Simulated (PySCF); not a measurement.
## Mayer bond orders and bond lengths

Species: C3H10BNO2Si2.
Numbering: `[SiH3:1][N:2]([SiH3:3])[B@H-:4]1[O:5][CH:6]=[CH:7][CH:8]=[O+:9]1` (hydrogens: H10, H11, H12 on Si1; H13, H14, H15 on Si3; H16 on B4; H17 on C6; H18 on C7; H19 on C8)

Cartesian coordinates in Å at the PBE0-D3(BJ)/def2-SVP level; atoms count from 1:
```
atom  x, y, z in Å
Si1   -0.865    0.517   -1.502
N2    -1.056   -0.195    0.073
Si3   -2.608   -0.622    0.764
B4     0.078   -0.468    1.000
O5     1.119   -1.368    0.315
C6     2.087   -0.877   -0.348
C7     2.455    0.465   -0.295
C8     1.789    1.258    0.637
O9     0.811    0.847    1.336
H10   -2.192    0.612   -2.178
H11   -0.262    1.890   -1.427
H12    0.060   -0.293   -2.363
H13   -2.886    0.146    2.017
H14   -2.683   -2.078    1.094
H15   -3.677   -0.303   -0.232
H16   -0.239   -0.992    2.049
H17    2.656   -1.595   -0.955
H18    3.289    0.850   -0.877
H19    2.113    2.290    0.836
```

Bond orders from the PBE0/pcSseg-1 density (PySCF). The structure is a single PBE0-D3(BJ)/def2-SVP conformer in the gas phase; no vibrational or solvent corrections.

How far do the computed orders between heavy atoms stray from the drawn ones?

The largest departure is 0.620, at C6–C7 (drawn double, 1.380). Drawn single, order above 1.12: O5–C6 (1.397) and C7–C8 (1.374). Drawn single, order below 0.88: B4–O5 (0.664) and O9–B4 (0.655). Drawn double or triple, more than 0.30 short of the drawn order: C6–C7 (1.380) and C8–O9 (1.404). The SMILES, with its formal charges, is one Lewis structure only.

Set the Mayer orders of the bonds beside their lengths.

```
   bond  drawn as  length (Å)  Mayer order
 Si1–N2    single       1.739        0.957
 N2–Si3    single       1.751        0.908
  N2–B4    single       1.491        0.901
  B4–O5    single       1.537        0.664
  O5–C6    single       1.271        1.397
  C6–C7    double       1.392        1.380
  C7–C8    single       1.393        1.374
  C8–O9    double       1.270        1.404
  O9–B4    single       1.542        0.655
Si1–H10    single       1.492        0.955
Si1–H11    single       1.501        0.912
Si1–H12    single       1.501        0.914
Si3–H13    single       1.495        0.928
Si3–H14    single       1.495        0.930
Si3–H15    single       1.496        0.938
 B4–H16    single       1.215        0.928
 C6–H17    single       1.100        0.965
 C7–H18    single       1.088        0.963
 C8–H19    single       1.100        0.965
```

Bonds between the same two heavy elements. N–Si: lowest N2–Si3 (0.908, 1.751 Å), highest Si1–N2 (0.957, 1.739 Å). B–O: all 2 within 0.02 of one another (0.655 to 0.664). C–O: all 2 within 0.02 of one another (1.397 to 1.404). C–C: all 2 within 0.02 of one another (1.374 to 1.380).

Sum the orders of all bonds at each heavy atom with more than one neighbour and set the sums beside the valence in the SMILES.

Si1 3.738 (drawn 4), N2 2.766 (drawn 3), Si3 3.704 (drawn 4), B4 3.148 (drawn 4), O5 2.061 (drawn 2), C6 3.742 (drawn 4), C7 3.717 (drawn 4), C8 3.743 (drawn 4), O9 2.059 (drawn 3). Orders between atoms that aren't bonded are not in these sums.

For a closed shell the Mayer order of atoms A and B is Σ (PS)μν (PS)νμ over the basis functions μ on A and ν on B, with P the density and S the overlap matrix.

These values come from a run that also computed NMR shieldings. Time: 2.0 min of wall time; peak memory 1.0 GiB. Hardware: Intel Xeon at 2.50 GHz, one thread, shared host with 64 logical CPUs at a one-minute load of 63.
